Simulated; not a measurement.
C₂₄H₃₀, a nanocrystal cut from hexagonal diamond. Charge 0, multiplicity 1. Geometry PBE-D4/def2-SVP.

```xyz
54

C    -1.831    1.474    1.702
C    -2.933    1.430    0.609
C     0.569    0.798    2.328
C     0.975   -0.626    2.747
C    -0.556    0.759    1.225
C    -0.908   -0.706    0.859
C    -2.415    0.681   -0.627
C    -2.017   -0.755   -0.248
C     1.485   -1.380    1.506
C     0.372   -1.447    0.393
C     0.009   -2.901    0.051
C    -1.484   -1.533   -1.462
C    -1.088   -2.956   -1.046
C     1.825    1.518    1.804
C    -0.061    1.432   -0.081
C    -1.169    1.385   -1.189
C     2.339    0.773    0.559
C     2.737   -0.651    0.985
C     1.236    0.733   -0.566
C     0.849   -0.731   -0.897
C    -0.617    0.655   -2.425
C    -0.258   -0.780   -2.006
C     1.723    1.423   -1.851
C     0.630    1.378   -2.953
H    -2.180    0.993    2.640
H    -1.574    2.522    1.968
H    -3.846    0.927    0.988
H    -3.240    2.456    0.316
H     0.176    1.343    3.212
H     0.130   -1.161    3.223
H     1.779   -0.577    3.513
H    -1.298   -1.212    1.765
H    -3.205    0.650   -1.409
H    -2.912   -1.281    0.150
H     1.758   -2.418    1.793
H    -0.326   -3.413    0.978
H     0.930   -3.430   -0.279
H    -2.270   -1.573   -2.248
H    -1.987   -3.496   -0.679
H    -0.731   -3.514   -1.936
H     2.611    1.522    2.590
H     1.613    2.581    1.576
H     0.171    2.494    0.135
H    -1.444    2.422   -1.479
H     3.231    1.299    0.158
H     3.504   -0.602    1.788
H     3.205   -1.205    0.148
H     1.748   -1.256   -1.280
H    -1.399    0.624   -3.215
H     0.132   -1.325   -2.893
H     2.005    2.470   -1.610
H     2.655    0.922   -2.193
H     0.352    2.404   -3.275
H     1.002    0.857   -3.859
```

Single mean-field runs in def2-SVP, def2-TZVP are fitted with def2-universal-jkfit.

**Question.** Estimate the orbital energies around the gap (eV) with PBE-D4/def2-SVP, PBE-D4/def2-TZVP, r2SCAN-D4/def2-TZVP, PBE0-D4/def2-SVP, PBE0-D4/def2-TZVP.

**Answer.** 
| orbital | PBE-D4/def2-SVP | PBE-D4/def2-TZVP | r2SCAN-D4/def2-TZVP | PBE0-D4/def2-SVP | PBE0-D4/def2-TZVP |
| --- | --- | --- | --- | --- | --- |
| HOMO−5 | -6.69 | -6.70 | -6.93 | -8.01 | -7.97 |
| HOMO−4 | -6.69 | -6.70 | -6.93 | -8.01 | -7.97 |
| HOMO−3 | -6.43 | -6.43 | -6.66 | -7.73 | -7.70 |
| HOMO−2 | -5.91 | -5.91 | -6.09 | -7.11 | -7.07 |
| HOMO−1 | -5.55 | -5.55 | -5.73 | -6.77 | -6.72 |
| HOMO | -5.55 | -5.55 | -5.73 | -6.77 | -6.72 |
| LUMO | 0.20 | -0.25 | 0.27 | 1.06 | 0.55 |
| LUMO+1 | 1.01 | 0.46 | 1.11 | 1.89 | 1.26 |
| LUMO+2 | 1.07 | 0.55 | 1.17 | 1.97 | 1.37 |
| LUMO+3 | 1.07 | 0.56 | 1.18 | 1.97 | 1.37 |
| LUMO+4 | 1.40 | 0.93 | 1.52 | 2.31 | 1.77 |
| LUMO+5 | 1.41 | 0.94 | 1.53 | 2.31 | 1.77 |

Wall time of the runs with 54 atoms in the input: PBE-D4/def2-SVP single point, 4.2 s; PBE0-D4/def2-SVP single point, 4.6 s; PBE-D4/def2-TZVP single point, 6.5 s; PBE0-D4/def2-TZVP single point, 7.5 s; r2SCAN-D4/def2-TZVP single point, 13 s. They ran on one NVIDIA H100 GPU, with 2 threads of AMD EPYC 7R13. Launch command: `dft run in.yaml --threads 2 --pin off --events-out ev --progress --plain --max-ram 20480MiB --backend cuda --devices 0, --max-vram 18GiB`. This isn't a like-for-like benchmark. The hosts and some GPUs were shared, and the program was a development build.
